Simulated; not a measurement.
Values are calculated unless marked as measured or tabulated.
Species: Lr2+. Configuration: [Rn] 5f14 7s1.

Level of theory: Dirac Kohn-Sham, BLYP, spin-unpolarised, spherical densities, finite nucleus; Fermi nuclear charge, rms radius 5.95 fm (estimated from 0.836 A^(1/3) + 0.57 fm) (a radial shooting solver on a logarithmic mesh with Libxc functionals).

Energy parts (eV):
total: -1026611.92
kinetic: 1351143.93
electron-nucleus: -2736220.40
Hartree: 374668.84
exchange-correlation: -16204.29

Orbitals (lengths in bohr, moments of r in powers of bohr):
orbital  occ.  eigenvalue (eV)      <r>
1s1/2       2        -153278.8  0.01143
2s1/2       2        -29957.13  0.04704
2p1/2       2        -29060.84  0.03732
2p3/2       4        -22229.26  0.04918
3s1/2       2        -7834.376   0.1234
3p1/2       2        -7410.285   0.1149
3p3/2       4        -5790.549   0.1361
3d3/2       4        -5124.087   0.1165
3d5/2       6        -4820.491   0.1225
4s1/2       2        -2132.217   0.2656
4p1/2       2        -1931.700   0.2620
4p3/2       4        -1486.213   0.3018
4d3/2       4        -1170.735   0.2947
4d5/2       6        -1093.121   0.3059
4f5/2       6        -677.3750   0.2873
4f7/2       8        -655.4379   0.2926
5s1/2       2        -510.7526   0.5359
5p1/2       2        -426.0188   0.5498
5p3/2       4        -307.5470   0.6329
5d3/2       4        -183.7563   0.6867
5d5/2       6        -166.4231   0.7147
5f5/2       6         -29.1683   0.9735
5f7/2       8         -26.5077    1.007
6s1/2       2         -86.3982    1.176
6p1/2       2         -60.5112    1.300
6p3/2       4         -41.9647    1.576
7s1/2       1         -18.3337    2.996

The highest occupied level is 7s1/2 at -18.334 eV. Summed over all electrons, <r^2> = 57.15 bohr^2, which gives a Langevin (diamagnetic) susceptibility term of -45.3 x 10^-6 cm^3/mol. The density falls to 0.001 e/bohr^3 at r = 4.04 bohr. The electron density at the nucleus is 1.575e+07 e/bohr^3.

Run time: the run behind this took 0.18 s of wall time on one thread (processor not recorded).
